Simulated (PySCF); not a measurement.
H$_{3}$Cl$_{2}$GaO$_{2}$ (SMILES O.[OH][Ga]([Cl])[Cl]), singlet, geometry from GFN2-xTB (such geometries of metal compounds can be far from the true shape); SA2-CASSCF(6,5)/STO-3G (PySCF).

PySCF was given this input:
```python
from pyscf import gto, scf, mcscf
import numpy

mol = gto.M(
    atom='''
Ga   -0.06536649    0.17160528   -0.06555934
Cl    1.42876684   -0.25217339   -1.46364652
Cl    0.22885948    0.58969798    1.96529155
O    -1.61477133    0.71813128   -0.74949620
H    -1.83194272    1.61967412   -0.97024874
O    -1.02792115   -1.83635807    0.06492035
H    -1.46638584   -1.90665514   -0.79379937
H    -1.71341756   -1.82488637    0.74502888
''',
    basis='sto-3g',
    verbose=4,
)

mf = scf.RHF(mol)
mf.kernel()
mc = mcscf.CASSCF(mf, 5, 6)
mc.fix_spin_(ss=0.0)
mc = mc.state_average_([0.5, 0.5])
mc.kernel()
```

Question: Predict the main parts of the log of this PySCF run.

Answer: 
```
PySCF version 2.14.0

[INPUT] verbose = 4
[INPUT] num. atoms = 8
[INPUT] num. electrons = 84
[INPUT] charge = 0
[INPUT] spin (= nelec alpha-beta = 2S) = 0
[INPUT] symmetry False subgroup None
[INPUT] Mole.unit = angstrom
[INPUT] Symbol           X                Y                Z      unit          X                Y                Z       unit  Magmom
[...]
nuclear repulsion = 591.415594459326
number of shells = 27
number of NR pGTOs = 147
number of NR cGTOs = 49
basis = sto-3g
ecp = {}

******** <class 'pyscf.scf.hf.RHF'> ********
method = RHF
initial guess = minao
damping factor = 0
level_shift factor = 0
DIIS = <class 'pyscf.scf.diis.CDIIS'>
diis_start_cycle = 1
diis_space = 8
diis_damp = 0
SCF conv_tol = 1e-09
SCF conv_tol_grad = None
SCF max_cycles = 50
direct_scf = True
direct_scf_tol = 1e-13
Set gradient conv threshold to 3.16228e-05
Initial guess from minao.
init E= -2956.79453051558
[...]
cycle= 1 E= -2959.5000815255  delta_E= -2.71  |g|= 0.556  |ddm|=  3.3
[...]
cycle= 2 E= -2959.62398963627  delta_E= -0.124  |g|= 0.137  |ddm|= 1.04
[...]
cycle= 3 E= -2959.63449336748  delta_E= -0.0105  |g|= 0.0465  |ddm|= 0.336
[...]
cycle= 4 E= -2959.63577487856  delta_E= -0.00128  |g|= 0.0121  |ddm|= 0.116
[...]
cycle= 5 E= -2959.63590528795  delta_E= -0.00013  |g|= 0.00337  |ddm|= 0.0471
[...]
cycle= 6 E= -2959.6359195536  delta_E= -1.43e-05  |g|= 0.00155  |ddm|= 0.0148
[...]
cycle= 7 E= -2959.63592358267  delta_E= -4.03e-06  |g|= 0.000413  |ddm|= 0.011
[...]
cycle= 8 E= -2959.63592382451  delta_E= -2.42e-07  |g|= 8.61e-05  |ddm|= 0.00263
[...]
cycle= 9 E= -2959.63592383636  delta_E= -1.18e-08  |g|= 3.67e-05  |ddm|= 0.000503
[...]
cycle= 10 E= -2959.63592383922  delta_E= -2.86e-09  |g|= 1.25e-05  |ddm|= 0.000268
[...]
cycle= 11 E= -2959.63592383956  delta_E= -3.38e-10  |g|= 2.83e-06  |ddm|= 0.000108
[...]
Extra cycle  E= -2959.63592383957  delta_E= -1.14e-11  |g|= 1.57e-06  |ddm|= 8.06e-06
converged SCF energy = -2959.63592383957

******** <class 'pyscf.mcscf.addons.StateAverageCASSCF'> ********
CAS (3e+3e, 5o), ncore = 39, nvir = 5
max_cycle_macro = 50
max_cycle_micro = 4
conv_tol = 1e-07
conv_tol_grad = None
orbital rotation max_stepsize = 0.02
orbital rotation threshold for CI restart = 0.01
augmented hessian ah_max_cycle = 30
augmented hessian ah_conv_tol = 1e-12
augmented hessian ah_linear dependence = 1e-14
augmented hessian ah_level shift = 1e-08
augmented hessian ah_start_tol = 2.5
augmented hessian ah_start_cycle = 3
augmented hessian ah_grad_trust_region = 3
kf_trust_region = 3
kf_interval = 4
ci_response_space = 4
ci_grad_trust_region = 3
with_dep4 0
natorb = False
canonicalization = True
sorting_mo_energy = False
ao2mo_level = 2
internal_rotation = False
******** <class 'pyscf.mcscf.addons.StateAverageSpinPenaltyFCISolver'> ********
max. cycles = 50
conv_tol = 1e-08
davidson only = True
linear dependence = 1e-12
level shift = 0.001
max iter space = 12
nroots = 2
pspace_size = 400
spin = None
State-average over 2 states with weights [0.5, 0.5]
CASCI E = -2959.54733722804  S^2 = 0.0000000
Set conv_tol_grad to 0.000316228
macro iter   1 ( 21 JK    4 micro), CASSCF E = -2959.57834895413  dE = -3.10117261e-02  S^2 = 0.0000000
               |grad[o]|=0.206  |ddm|=0.421  |maxRot[o]|=0.218
macro iter   2 ( 21 JK    4 micro), CASSCF E = -2959.58208611580  dE = -3.73716166e-03  S^2 = 0.0000000
               |grad[o]|=0.0779  |ddm|=0.0744  |maxRot[o]|=0.178
macro iter   3 ( 21 JK    4 micro), CASSCF E = -2959.58322168725  dE = -1.13557145e-03  S^2 = 0.0000000
               |grad[o]|=0.0296  |ddm|=0.0318  |maxRot[o]|=0.255
macro iter   4 ( 21 JK    4 micro), CASSCF E = -2959.58344715822  dE = -2.25470971e-04  S^2 = 0.0000000
               |grad[o]|=0.0229  |ddm|=0.00993  |maxRot[o]|=0.0849
macro iter   5 ( 21 JK    4 micro), CASSCF E = -2959.58371230620  dE = -2.65147980e-04  S^2 = 0.0000000
               |grad[o]|=0.0162  |ddm|=0.0053  |maxRot[o]|=0.0562
[...]
               |grad[o]|=0.00623  |ddm|=0.00193  |maxRot[o]|=0.0695
macro iter  31 (  7 JK    2 micro), CASSCF E = -2959.58526603513  dE = -1.40394302e-04  S^2 = 0.0000000
               |grad[o]|=0.00681  |ddm|=0.00166  |maxRot[o]|=0.0697
macro iter  32 (  7 JK    2 micro), CASSCF E = -2959.58544690679  dE = -1.80871663e-04  S^2 = 0.0000000
               |grad[o]|=0.00761  |ddm|=0.00153  |maxRot[o]|=0.0698
macro iter  33 (  7 JK    2 micro), CASSCF E = -2959.58567702476  dE = -2.30117965e-04  S^2 = 0.0000000
               |grad[o]|=0.00855  |ddm|=0.00149  |maxRot[o]|=0.0698
macro iter  34 (  7 JK    2 micro), CASSCF E = -2959.58597162443  dE = -2.94599674e-04  S^2 = 0.0000000
               |grad[o]|=0.00955  |ddm|=0.0016  |maxRot[o]|=0.0699
macro iter  35 ( 21 JK    4 micro), CASSCF E = -2959.58593943667  dE =  3.21877560e-05  S^2 = 0.0000000
               |grad[o]|=0.0105  |ddm|=0.00315  |maxRot[o]|=0.0167
macro iter  36 ( 21 JK    4 micro), CASSCF E = -2959.58604227064  dE = -1.02833965e-04  S^2 = 0.0000000
               |grad[o]|=0.00841  |ddm|=0.00101  |maxRot[o]|=0.0148
macro iter  37 ( 21 JK    4 micro), CASSCF E = -2959.58615070408  dE = -1.08433444e-04  S^2 = 0.0000000
               |grad[o]|=0.00853  |ddm|=0.00166  |maxRot[o]|=0.0195
macro iter  38 ( 21 JK    4 micro), CASSCF E = -2959.58624002029  dE = -8.93162073e-05  S^2 = 0.0000000
               |grad[o]|=0.00828  |ddm|=0.00247  |maxRot[o]|=0.017
macro iter  39 (  7 JK    2 micro), CASSCF E = -2959.58663329649  dE = -3.93276199e-04  S^2 = 0.0000000
               |grad[o]|=0.00773  |ddm|=0.00206  |maxRot[o]|=0.0602
macro iter  40 (  7 JK    2 micro), CASSCF E = -2959.58711284422  dE = -4.79547736e-04  S^2 = 0.0000000
               |grad[o]|=0.00851  |ddm|=0.00239  |maxRot[o]|=0.0649
macro iter  41 ( 21 JK    4 micro), CASSCF E = -2959.58729782660  dE = -1.84982380e-04  S^2 = 0.0000000
               |grad[o]|=0.00919  |ddm|=0.0052  |maxRot[o]|=0.0325
macro iter  42 (  7 JK    2 micro), CASSCF E = -2959.58804573771  dE = -7.47911110e-04  S^2 = 0.0000000
               |grad[o]|=0.00819  |ddm|=0.00434  |maxRot[o]|=0.0686
macro iter  43 (  7 JK    2 micro), CASSCF E = -2959.58876511934  dE = -7.19381629e-04  S^2 = 0.0000000
               |grad[o]|=0.00865  |ddm|=0.00442  |maxRot[o]|=0.0693
macro iter  44 ( 17 JK    4 micro), CASSCF E = -2959.58954804169  dE = -7.82922349e-04  S^2 = 0.0000000
               |grad[o]|=0.00912  |ddm|=0.0156  |maxRot[o]|=0.0826
macro iter  45 (  7 JK    2 micro), CASSCF E = -2959.59025304859  dE = -7.05006901e-04  S^2 = 0.0000000
               |grad[o]|=0.00786  |ddm|=0.00985  |maxRot[o]|=0.0625
macro iter  46 (  7 JK    2 micro), CASSCF E = -2959.59069561645  dE = -4.42567853e-04  S^2 = 0.0000000
               |grad[o]|=0.00617  |ddm|=0.00579  |maxRot[o]|=0.0698
macro iter  47 (  7 JK    2 micro), CASSCF E = -2959.59102203723  dE = -3.26420787e-04  S^2 = 0.0000000
               |grad[o]|=0.00507  |ddm|=0.00526  |maxRot[o]|=0.0699
macro iter  48 (  7 JK    2 micro), CASSCF E = -2959.59122478942  dE = -2.02752186e-04  S^2 = 0.0000000
               |grad[o]|=0.00419  |ddm|=0.00575  |maxRot[o]|=0.0699
macro iter  49 (  7 JK    2 micro), CASSCF E = -2959.59129552740  dE = -7.07379759e-05  S^2 = 0.0000000
               |grad[o]|=0.0033  |ddm|=0.00593  |maxRot[o]|=0.0523
macro iter  50 ( 12 JK    3 micro), CASSCF E = -2959.59114805634  dE =  1.47471053e-04  S^2 = 0.0000000
               |grad[o]|=0.0024  |ddm|=0.00953  |maxRot[o]|=0.0508
1-step CASSCF not converged,  50 macro (719 JK 157 micro) steps
CASSCF canonicalization
Density matrix diagonal elements [1.68768818 1.98891623 1.74291857 0.44810077 0.13237625]
CASSCF energy = -2959.59114805634
CASCI E = -2959.59114805634  E(CI) = -11.8739949549135  S^2 = 0.0000000
CASCI state-averaged energy = -2959.59114805634
CASCI energy for each state
  State 0 weight 0.5  E = -2959.64135745345 S^2 = 0.0000000
  State 1 weight 0.5  E = -2959.54093865923 S^2 = 0.0000000
```

Convergence was not reached.
